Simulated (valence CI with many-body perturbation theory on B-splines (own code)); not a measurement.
## Fl⁹³⁺: one-electron terms

Level of theory: configuration interaction combined with many-body perturbation theory (CI+MBPT): three valence electrons over a frozen Dirac-Fock core [Ar], radial functions for each j: 7 s, 7 p, 8 d, 6 f, 4 g, 1 h, with the one-electron correlation potential Σ1 (screened to all orders), the two-electron term Σ2, the three-electron term Σ3, Breit, model QED; selected single and double excitations, second order for the rest, scaled by the run's own slope (own B-spline code, finite nucleus).

No measured spectrum was set against this ion. As an estimate, large intervals hold to a few tenths of a per cent, small ones and those within an open d or f shell to about a per cent. Excitations out of the core, of the other parity, are not computed and may begin above about 420 eV (a cautious bound); beyond it only levels of the ground parity were kept, without lifetimes. Only levels of the ground parity were solved; by the run's estimate the other parity begins above the list, which can be wrong where configurations are misplaced. The start configuration was taken from a lighter ion of the sequence.

These are the spectroscopic orbitals of the CI (the correlating ones are not listed), shaped by the core and the other valence electrons. h is the expectation value of the core's Dirac-Fock operator, without the valence repulsion; Σ1 is computed up to l = 3 at one energy for each symmetry, that of its lowest orbital but kept below the first core excitation, so for empty shells it is not the orbital's own correlation shift; Breit and QED include the response of the core.

```
Orbital  h (hartree)  Σ1 (cm⁻¹)  Breit (cm⁻¹)  QED (cm⁻¹)  ⟨r⟩ (bohr)
  4s1/2      -372.63     -11365        106790       77949      0.1944
  5s1/2      -226.68      -4156         49132       37423      0.3204
  6s1/2      -152.17      -2051         26214       20656      0.4785
  4p1/2      -366.45     -13578        169090       20649      0.1876
  5p1/2      -223.64      -5037         79689        9956      0.3147
  6p1/2      -150.47      -2525         41885        5510      0.4739
  4p3/2      -319.98      -9913         65103       20047      0.2172
  5p3/2      -200.95      -3971         32419       10129      0.3519
  6p3/2      -137.75      -2048         22193        5772      0.5189
  3d3/2      -569.58     -25913        162688       -5267     0.09527
  4d3/2      -312.05     -13188         63531        -587      0.2011
  5d3/2       -197.1      -5273         31751       -58.0      0.3381
  3d5/2      -548.41     -17248         87592        3870      0.1010
  4d5/2       -303.5     -11035         35166        2681      0.2081
  5d5/2      -192.78      -4259         17593        1546      0.3467
  4f5/2      -297.07     -30696         13847       -2500      0.1809
  5f5/2       -189.8     -11604          6199       -1178      0.3210
  4f7/2      -293.71     -19449          4181        -457      0.1844
  5f7/2      -188.02      -7525          2215        -139      0.3250
  5g7/2      -186.37                     1368        -458      0.2865
  5g9/2      -185.44                      198        88.8      0.2889
```

Among the shells of the start configuration 3d3, Σ1 is largest in size for 3d3/2, where it is 0.021 % of h.

Lowest root of each symmetry, sizes in configuration state functions:

```
  J  Parity  Roots  Reference  Variational  Second order  Change by selected CI (cm⁻¹)  Change by second order (cm⁻¹)
1/2    even      2         54         2150           217                         -8734                              0
3/2    even      3         90         3702           488                         -9544                              0
5/2    even      3        102         4381           722                         -6908                              0
7/2    even      2         89         4332           701                         -7650                             -1
9/2    even      2         68         3787           491                         -7081                              0
```

The calculation behind this took 12 s on one thread of Intel Xeon at 2.3 GHz. The host was shared with other jobs.
